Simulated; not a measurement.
One change: `CC(C)[O][AlH][Cl]` becomes `CC(C)O[SiH](F)Cl`.

PBE0-D4/def2-TZVP geometries, multiplicity 1. Each molecule was computed in one conformer, which needn't be the lowest.

| property | `CC(C)[O][AlH][Cl]` |
| --- | --- |
| size of the dipole moment (PBE/def2-TZVPP) / D | 1.20 |
| HOMO–LUMO gap (PBE/def2-TZVPP) / eV | 5.41 |
| size of the dipole moment (B3LYP/def2-TZVPP) / D | 1.18 |
| LUMO energy (PBE/def2-TZVPP) / eV | -1.49 |
| LUMO energy (B3LYP/def2-TZVPP) / eV | -0.93 |
| size of the dipole moment (ωB97M-V/def2-TZVPP) / D | 1.16 |

Question: Give the same properties after the change, and the shifts. (Best estimate.)

Answer: the program gave:
| property | `CC(C)O[SiH](F)Cl` | shift |
| --- | --- | --- |
| size of the dipole moment (PBE/def2-TZVPP) / D | 1.79 | 0.59 |
| HOMO–LUMO gap (PBE/def2-TZVPP) / eV | 7.41 | 2.00 |
| size of the dipole moment (B3LYP/def2-TZVPP) / D | 1.81 | 0.63 |
| LUMO energy (PBE/def2-TZVPP) / eV | 0.12 | 1.61 |
| LUMO energy (B3LYP/def2-TZVPP) / eV | 0.70 | 1.63 |
| size of the dipole moment (ωB97M-V/def2-TZVPP) / D | 1.81 | 0.65 |

With PBE0 the HOMO falls by 0.47 eV and the LUMO rises by 1.73 eV, so the gap widens by about 2.20 eV. PBE moves the HOMO by -0.40 eV and ωB97M-V by -0.46 eV. Dipoles are sizes alone; their direction can turn.

B3LYP here is the variant with VWN-RPA as its local correlation; programs differ in this.

Positive LUMOs are unbound, so they and the gaps depend on the basis.

Wall times of runs on species here (14 to 15 atoms): PBE0-D4/def2-TZVPP single point (2 runs), 2.9 to 12 s each on 2 threads, plus one NVIDIA H100 GPU for one of the runs; PBE0-D4/def2-TZVP vibrational analysis, 2.2 min on one NVIDIA H100 GPU, with 2 threads. The processor was AMD EPYC 7R13 (where recorded). Some hosts and some GPUs were shared, and the program was a development build.
